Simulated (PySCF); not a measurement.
## Dipole response of Rn²⁺ (radon, charge +2)

[Xe] 4f14 5d10 6s2 6p4, high-spin 3P determinant. All numbers are calculated (PySCF 2.14, a scalar-relativistic core potential, in aug-cc-pVQZ-PP with ECP60MDF). Coupled (time-dependent) response in atomic units; α is the mean over directions.

| method | mean α (bohr³) | α xx, yy, zz | C₆ (like pair) | S(−4) |
| --- | --- | --- | --- | --- |
| r2SCAN0 | 15.19 | 14.86, 15.86, 14.86 | 130.3 | 33.32 |
| M06-L | 16.06 | 15.63, 16.91, 15.63 | 138.5 | 39.21 |

S(−4) is the Cauchy moment in α(ω) = α(0) + S(−4) ω² + …

Spin-orbit coupling is absent.

α(iu) at M06-L:

| u (hartree) | α(iu) (bohr³) |
| --- | --- |
| 0 | 16.06 |
| 0.0500 | 15.96 |
| 0.100 | 15.67 |
| 0.200 | 14.65 |
| 0.300 | 13.25 |
| 0.500 | 10.30 |
| 0.750 | 7.409 |
| 1.00 | 5.504 |
| 1.50 | 3.413 |
| 2.00 | 2.373 |
| 3.00 | 1.379 |
| 5.00 | 0.6435 |

A single London oscillator, α(iu) = α/(1 + u²/ω²), gives C₆ = (3/4) ω α². Matching the computed C₆ needs ω = 4 × 138.5 / (3 × 16.06²) = 0.716 hartree.

For an ion, C₆ is the dispersion term alone; charge-induced terms of lower order in 1/R come first.

The components differ because the open shell of this determinant is not spherical; for a pure term their mean is the scalar polarisability.

Energies and moments cover only the electrons outside the core potential. Spin-orbit coupling is strong in this species (close to jj coupling), so the high-spin LS determinant is a model state, not a physical level.
